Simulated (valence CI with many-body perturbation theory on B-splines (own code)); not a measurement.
Results of a calculation; reference values are marked as such.
**Og15+: input, log and results**

Method: configuration interaction combined with many-body perturbation theory (CI+MBPT): three valence electrons over a frozen Dirac-Fock core [Rn] 5f14, radial functions for each j: 6 s, 6 p, 5 d, 5 f, 1 g, with the one-electron correlation potential Σ1 (screened to all orders), the two-electron term Σ2, the three-electron term Σ3, Breit, model QED; selected single and double excitations, second order for the rest, scaled by the run's own slope (own B-spline code, finite nucleus).

Command, and the settings that its task file holds:

```sh
python run_cv.py task.json out
```

```
atom Og  Z=118  mass_number=295  rms_radius_fm=6.1352
core [Rn] 5f14
valence 6d3
avg = 1
basis = S
breit = 1
cap = 10000
capref = 1200
cscale = 1
de = -2.7
dress = 0
eps = 2e-08
extrap = 1
h = 0.27
hh = 1
l2 = 3
lcore = 6
maxit = 60
n2 = 5
natural = 1
nlev = 20
nno = [3, 3, 3, 3, 1]
nroot = 26
nsp = [3, 3, 2, 2, 0]
pt2 = 1
qed = 1
rmax = 5.44
rpa = 1
s1 = 1
s2 = 1
s3 = 1
screen = 1
tol = 2e-05
whole = 1
```

It took 58 s on 1 thread of Intel(R) Xeon(R) Platinum 8488C (Sapphire Rapids), with other jobs on the host.

Log. The first blocks belong to the next ion, which gives the ionisation energy. Fields: 2J, parity (1 odd), roots, reference size, generating configurations, candidates as configurations/state functions, variational space P, stored matrix elements, Davidson steps; e2 is the range of second-order energies in hartree. The first line gives the box (bohr), its intervals, the orbitals and the steps of their self-consistent field. Window is the range of levels sought, series limit the energy at which the first omitted orbital would enter, core excitation an estimate of the first excitation out of the core, left out the lowest levels not solved, and shifts from estimates the range by which levels moved from their first estimate, all in cm⁻¹.

```
rmax 5.4 intervals 58 orbitals 40 references ['6d3', '6d2 7s', '6d 7s2', '6d2 7p', '6d2 6f'] scf 5 t 1.4
2J=4 par=0 roots 2 ref 42 generators 2 cand 293/293 P 288/288 nnz 0 it 0
2J=4 par=0 roots 2 ref 42 generators 10 cand 47/47 P 325/325 nnz 0 it 0
   second order: generators 18 cand 10/10 e2 -0.00000 -0.00000
2J=0 par=0 roots 2 ref 17 generators 4 cand 108/108 P 125/125 nnz 0 it 0
   second order: generators 18 cand 0/0 e2 -0.00000 -0.00000
reference levels 186, estimated 30, window 303633 1/cm; series limit 701665, core excitation 522747
2J=3 par=0 roots 7 ref 10 generators 10 cand 595/1299 P 966/2185 nnz 0 it 4
2J=3 par=0 roots 7 ref 10 generators 27 cand 1767/3891 P 1209/2723 nnz 1.4e+06 it 4
   second order: generators 47 cand 2701/6094 e2 -0.00001 -0.00000
2J=5 par=0 roots 7 ref 10 generators 6 cand 672/1667 P 986/2545 nnz 1.4e+06 it 4
2J=5 par=0 roots 7 ref 10 generators 28 cand 2117/5468 P 1229/3145 nnz 1.9e+06 it 4
   second order: generators 47 cand 2701/7083 e2 -0.00001 -0.00000
2J=7 par=0 roots 4 ref 6 generators 4 cand 313/665 P 827/2130 nnz 0 it 3
2J=7 par=0 roots 4 ref 6 generators 14 cand 1664/4554 P 994/2610 nnz 1.4e+06 it 5
   second order: generators 31 cand 1948/5302 e2 -0.00001 -0.00000
2J=1 par=0 roots 3 ref 5 generators 5 cand 236/324 P 803/1241 nnz 0 it 0
2J=1 par=0 roots 3 ref 5 generators 16 cand 1465/2222 P 1034/1588 nnz 0 it 4
   second order: generators 31 cand 2129/3270 e2 -0.00001 -0.00000
2J=9 par=0 roots 4 ref 5 generators 5 cand 199/411 P 776/1754 nnz 0 it 3
2J=9 par=0 roots 4 ref 5 generators 17 cand 1447/3937 P 930/2148 nnz 0 it 4
   second order: generators 36 cand 1909/5028 e2 -0.00001 -0.00000
2J=11 par=0 roots 1 ref 1 generators 1 cand 206/384 P 344/750 nnz 0 it 0
2J=11 par=0 roots 1 ref 1 generators 5 cand 1378/3324 P 470/1079 nnz 0 it 0
   second order: generators 12 cand 1314/3079 e2 -0.00001 -0.00001
left out: unestimated 448843, estimated 387468, shifts from estimates -18 to 2
operators 9.0
```

The Davidson iterations converged.

No measured levels were compared; by estimate terms of the open shell hold to 2 to 4 % of their energy, and close levels can change places. Only levels of the ground parity were solved; by the run's estimate the other parity begins above the list, which can be wrong where configurations are misplaced. The start configuration was taken from a lighter ion of the sequence.

```yaml
Valence_energy: -32.47491 hartree
Ionisation_energy: 273.37 eV
Reference_configurations_for_the_orbitals: 6d3, 6d2 7s, 6d 7s2, 6d2 7p, 6d2 6f
Radial_orbitals: 40
Box_radius: 5.44 bohr
Largest_variational_space: 3145
Lowest_levels: (6d3/2^3) J=3/2 0.0, (6d3/2^2 6d5/2) J=5/2 [a] 65801, (6d3/2^2 6d5/2) J=3/2 72419, (6d3/2^2 6d5/2) J=1/2 78600, (6d3/2^2 6d5/2) J=7/2 78600, (6d3/2^2 6d5/2) J=9/2 79395, (6d3/2^2 6d5/2) J=5/2 [b] 106070, (6d3/2 6d5/2^2) J=7/2 [a] 143030, (6d3/2 6d5/2^2) J=9/2 149080, (6d3/2 6d5/2^2) J=3/2 [a] 153670, (6d3/2 6d5/2^2) J=1/2 155890, (6d3/2 6d5/2^2) J=5/2 [a] 158990, (6d3/2 6d5/2^2) J=11/2 160970, (6d3/2 6d5/2^2) J=5/2 [b] 168950 cm⁻¹
```

Levels are named by their leading jj configuration (3d3/2^4 stands for four electrons in 3d with j = 3/2), which in mixed levels can hold well under half, so a name can repeat and another be missing. Letters in brackets count levels of one name in rising energy.
